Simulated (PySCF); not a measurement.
Choosing a molecule for a target property.

Each SMILES stands for a single optimised conformer of the isolated species, non-relativistic unless stated. Electronic properties by PySCF.

The conformers computed, where there is a choice (atom-mapped SMILES and torsion angles):
- `[CH3:1][CH2:2][CH2:3][SiH2:4][O:5][SiH3:6]`: C1–C2–C3–Si4 180°, C2–C3–Si4–O5 179°, C3–Si4–O5–Si6 -173°
- `[CH3:1][CH:2]([CH3:3])[SiH2:4][O:5][SiH3:6]`: C1–C2–Si4–O5 57°
- `[F:1][SiH2:2][S:3][SiH3:4]`: F1–Si2–S3–Si4 62°
- `[CH3:1][C@@:2]1([O:3][CH:4]([F:5])[F:6])[CH2:7][O:8]1`: C1–C2–O3–C4 -82°, C2–O3–C4–F5 -161°
- `[NH2:1][C:2](=[O:3])[GeH2:4][C:5]([F:6])([F:7])[F:8]`: N1–C2–Ge4–C5 -16°, C2–Ge4–C5–F6 47°, H–N1–C2–O3 2°, H–N1–C2–O3 176°

The conformers of `CC(=O)[C@@H]1CCOBO1` aren't listed.

Question: Wanted: dipole moment between 1.1 D and 1.4 D (CAM-B3LYP/def2-SVPD) and lowest triplet excitation (Tamm–Dancoff) below 6.9 eV (TDA CAM-B3LYP/def2-SVPD), at PBE0-D3(BJ)/def2-SVP geometries. Which candidate meets both?
A. `CC(C)[SiH2]O[SiH3]` (C3H12OSi2)
B. `FPF` (F2HP)
C. `F[SiH2]S[SiH3]` (FH5SSi2)
D. `CCC[SiH2]O[SiH3]` (C3H12OSi2)

Answer: C. Computed values:
```
                       species  dipole moment  lowest triplet excitation (Tamm–Dancoff)
  CCC[SiH2]O[SiH3] (C3H12OSi2)         0.70 D                                   6.94 eV
CC(C)[SiH2]O[SiH3] (C3H12OSi2)         0.96 D                                   6.83 eV
      F[SiH2]S[SiH3] (FH5SSi2)         1.25 D                                   5.95 eV
                    FPF (F2HP)         1.62 D                                   4.70 eV
```

Question: Wanted: HOMO–LUMO gap above 9.8 eV (CAM-B3LYP/def2-SVPD) and static isotropic polarisability above 76 au (CAM-B3LYP/def2-SVPD), at PBE0-D3(BJ)/def2-SVP geometries. Which candidate meets both?
A. `CCC[SiH2]O[SiH3]` (C3H12OSi2)
B. `FPF` (F2HP)
C. `C[C@@]1(OC(F)F)CO1` (C4H6F2O2)
D. `F[SiH2]S[SiH3]` (FH5SSi2)
E. `O1CC[C@@H](C(=O)C)OB1` (C5H9BO3)
F. `N[C](=O)[GeH2][C](F)(F)F` (C2H4F3GeNO)

Answer: A. Computed values:
| species | HOMO–LUMO gap | static isotropic polarisability |
| --- | --- | --- |
| O1CC[C@@H](C(=O)C)OB1 (C5H9BO3) | 9.18 eV | 77.7 au |
| N[C](=O)[GeH2][C](F)(F)F (C2H4F3GeNO) | 9.47 eV | 69.7 au |
| F[SiH2]S[SiH3] (FH5SSi2) | 9.71 eV | 74.6 au |
| FPF (F2HP) | 9.98 eV | 26.9 au |
| CCC[SiH2]O[SiH3] (C3H12OSi2) | 10.51 eV | 94.3 au |
| C[C@@]1(OC(F)F)CO1 (C4H6F2O2) | 11.50 eV | 56.5 au |

Timing: 7 timed runs behind this (TDDFT CAM-B3LYP/def2-SVPD; inputs of 4 to 18 atoms) took 4.4 s to 5.1 min of wall time each (median 4.1 min), on one thread of various AMD EPYC and Arm Neoverse processors (where recorded). Some hosts were shared, so the times are rough.
